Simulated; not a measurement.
Reaction (cleavage of the B–B bond): `C#CBBC` + PH₃ → `C#CBP` + `BC`

Calculated with an electronic-structure code (gas phase, PBE0-D4/def2-TZVP geometries, no zero-point term in ΔE). CCSD(T)/CBS adds triple-zeta CCSD(T) − MP2 to the extrapolated MP2 energy (def2 sets, frozen cores). This one scheme is used for every species. Functionals use def2-TZVPP. B3LYP here is the variant with VWN-RPA as its local correlation; programs differ in this. Each species was taken in one conformer, which may not be the lowest.

```tsv
level	ΔE (kJ/mol)	difference from CCSD(T)/CBS
B3LYP-D4	-31.0	3.4
r2SCAN0-D4	-33.7	0.7
ωB97X-V	-30.1	4.3
B2PLYP	-34.0	0.4
r2SCAN	-33.4	1.0
PBE0	-31.7	2.7
r2SCANh	-33.6	0.8
CCSD/def2-TZVPP	-31.1	3.3
MP2/def2-QZVPP	-40.5	-6.1
MP2/CBS(def2)	-41.0	-6.6
CCSD(T)/CBS	-34.4	0
```

Largest T1 diagnostic among the species: 0.017.

Leaving LDA and LC-ωPBE aside and taking each functional with its dispersion term where it has one, the values, not all of them listed here, spread over 7.2 kJ/mol, from PBE-QIDH to B97M-V. In def2-TZVPP, CCSD(T) changes the Hartree–Fock value by −3.3 kJ/mol (the triples alone add −2.3 kJ/mol) and MP2 changes it by −9.9 kJ/mol.

CCSD(T)/CBS has its own doubt, a few kJ/mol and more with outer-core shells, so smaller differences from it don't rank the levels.

Wall times of runs on species here (4 to 11 atoms): PBE0-D4/def2-TZVPP single point (4 runs), 0.65 to 7.5 s each; PBE0-D4/def2-TZVP vibrational analysis (4 runs), 8.5 s to 7.4 min each. They ran on 2 threads of Arm Neoverse V1 or Intel Xeon at 2.5 GHz (where recorded). Some hosts were shared with other jobs. The program was a development build.
